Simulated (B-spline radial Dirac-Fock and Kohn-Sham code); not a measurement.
Kohn-Sham estimates against Dirac-Fock for the levels of Es

System: the free einsteinium atom in the configuration 1s2 2s2 2p6 3s2 3p6 3d10 4s2 4p6 4d10 4f14 5s2 5p6 5d10 5f11 6s2 6p6 7s2.

The density-functional columns are spherical, spin-unpolarised Dirac-Kohn-Sham results without Breit or QED terms: −ε is minus the orbital energy of the initial state and ΔSCF the difference of two total energies, and "half-occupied" is minus the orbital energy with half an electron removed (Slater transition state). The reference in the last column comes from multi-electron Dirac-Fock with separately optimised hole states, Breit and Lamb-shift corrections added in first order. All numbers are from a B-spline atomic structure program, in eV; a selection of levels is shown. For the 1s level of heavy atoms much of the gap between ΔSCF and the reference is the Breit and QED part, -955.9 eV here; for other levels the error of the functional can be larger.

```
level   PBE0 −ε    LDA −ε  LDA half-occupied    PBE −ε  PBE ΔSCF  Dirac-Fock
   1s  138807.5  138487.9           139360.4  138586.9  139461.5    138397.0
   2s   26726.2   26615.3            26782.4   26632.3   26799.2     26796.6
2p1/2   25861.1   25776.5            25999.6   25785.4   26008.7     25868.7
2p3/2   20310.7   20233.3            20396.2   20236.5   20399.3     20387.2
   3s    6923.9    6871.3             6919.4    6875.9    6924.0      6993.0
3p1/2    6521.9    6477.9             6531.0    6480.0    6533.1      6571.0
3p3/2    5215.7    5176.5             5219.8    5177.1    5220.4      5273.7
3d3/2    4584.1    4552.0             4605.4    4551.8    4605.3      4623.4
3d5/2    4331.6    4299.7             4350.0    4299.5    4349.9      4375.1
   4s    1848.8    1821.0             1840.5    1823.1    1842.7      1893.0
4p1/2    1661.8    1637.8             1657.5    1638.8    1658.6      1697.8
4p3/2    1307.7    1285.9             1303.0    1286.8    1303.9      1344.4
4d3/2    1011.9     994.8             1012.2     994.9    1012.4      1037.6
4d5/2     948.6     931.9              948.7     932.0     948.9       974.4
   5s     426.8     416.4              425.3     416.1     425.1       443.3
5p1/2     349.4     340.8              349.5     340.3     349.1       361.8
5p3/2     258.8     249.9              257.7     250.0     258.0       272.9
5d3/2     144.8     139.0              146.4     138.9     146.4       151.8
5d5/2     131.3     125.5              132.7     125.5     132.8       138.4
   5f      5.57      4.59              10.46      4.41     10.37        7.32
   6s     61.08     57.87              63.56     57.59     63.32       66.12
6p1/2     37.59     35.53              40.92     35.22     40.64       39.91
6p3/2     23.40     21.72              26.60     21.50     26.40       25.60
   7s      4.57      4.22               6.90      4.02      6.67        5.26
```

**Question.** Order the estimates of the K (1s) level by their distance from the Dirac-Fock value, nearest first.
A. PBE ΔSCF
B. LDA half-occupied
C. PBE0 −ε
D. LDA −ε
E. PBE −ε

**Answer.** D (90.9 eV), E (189.9 eV), C (410.5 eV), B (963.4 eV), A (1064.5 eV).

An eigenvalue near the reference for a deep level is a cancellation of errors: it lacks relaxation, carries self-interaction and omits Breit and QED terms.

For the outermost level NIST gives 6.3684 eV (measured); the differences from it are PBE0 −ε -1.80, LDA −ε -2.15, LDA half-occupied +0.54, PBE −ε -2.35, PBE ΔSCF +0.30, Dirac-Fock -1.11 eV.

Values without a named source are computed, but for edge energies of neutral atoms, which are taken from tables.
